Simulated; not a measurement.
Which method gave which barrier?

Saddle point of CH4BFO, singlet (CH₄BFO ([CH3][B]([OH])[F]) → BOF + CH₄; bonds formed: C2–H4; bonds broken: B1–C2, O3–H4), PBE0-D4/def2-TZVP structure:

```xyz
8
angstrom
B -0.9374 -0.0976 -0.4715
C 0.6223 0.1408 0.4347
O -0.7672 -0.7919 -1.5252
H 0.3369 -0.4937 -0.6778
F -1.9017 0.5180 0.1889
H 1.6291 -0.2226 0.1915
H 0.6675 1.2282 0.4586
H 0.3506 -0.2810 1.4008
```

Basis: def2-TZVPP, with def2-QZVPP for the basis limit; cores frozen in the correlated methods. Extrapolation: Hartree–Fock as exp(−7.88 √X), correlation as X^−2.97. Four methods, as single points on the PBE0-D4 structures, gave these electronic barriers from the start structure: 244.5, 270.9, 285.3, 351.1 kJ/mol.

**Question.** The methods were, in alphabetical order, CCSD(T), HF, PBE-D4, PBE0-D4. Which gave which? (A judgement: the text doesn't fix the answer.)

**Answer.** By the calculation: PBE-D4 244.5; PBE0-D4 270.9; CCSD(T) 285.3; HF 351.1 kJ/mol. For comparison, CCSD(T) at an estimated basis limit (MP2 extrapolated from triple and quadruple zeta, plus CCSD(T) − MP2 in triple zeta) gives 284.4 kJ/mol.

The T1 diagnostic stays at or below 0.016.

Labels in which every atom is bracketed show which atoms are joined, not bond orders.

For scale, one of the runs: CCSD(T)/def2-TZVPP, 180 basis functions, launched by `dft run in.yaml --threads 2 --pin off --events-out ev --progress --plain --max-ram 4352MiB`. Hardware: 2 CPU threads of an Arm Neoverse V2, shared host. Wall time 53 s; peak host memory 1.9 GiB.
